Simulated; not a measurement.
The numbers below are computed, except where a source is named.
Task: Valence configurations of Rf2+ (all share [Rn]). Level of theory: Dirac Kohn-Sham, LDA (Slater exchange, Perdew-Wang correlation), spin-unpolarised, spherical densities, point nucleus; open shells fill j = l - 1/2 first (a radial shooting solver on a logarithmic mesh with Libxc functionals). Order these by energy: 5f13 6d2 7s1; 5f14 7p2; 5f14 6d1 7s1; 5f14 7s1.5 7p0.5; 5f14 6d0.5 7s1.5; 5f13 6d1.5 7s1.5; 5f13.5 7s2 7p0.5; 5f14 6d2; 5f14 7s2; 5f13 7s2 7p1.

Result: From the lowest, in eV above it: 5f14 7s2 0.000; 5f14 6d0.5 7s1.5 0.696; 5f14 6d1 7s1 1.497; 5f14 7s1.5 7p0.5 2.845; 5f14 6d2 3.385; 5f13.5 7s2 7p0.5 10.668; 5f14 7p2 11.495; 5f13 6d1.5 7s1.5 17.443; 5f13 6d2 7s1 17.887; 5f13 7s2 7p1 23.024. NIST lists [Rn] 5f14 7s2 as the ground configuration; this level of theory agrees among the configurations tried. The energies are those of spherical spin-averaged densities, not of single terms.

Time and hardware: 10 timed runs behind this took 0.28 to 0.31 s of wall time each (median 0.3 s), on one thread (processor not recorded).
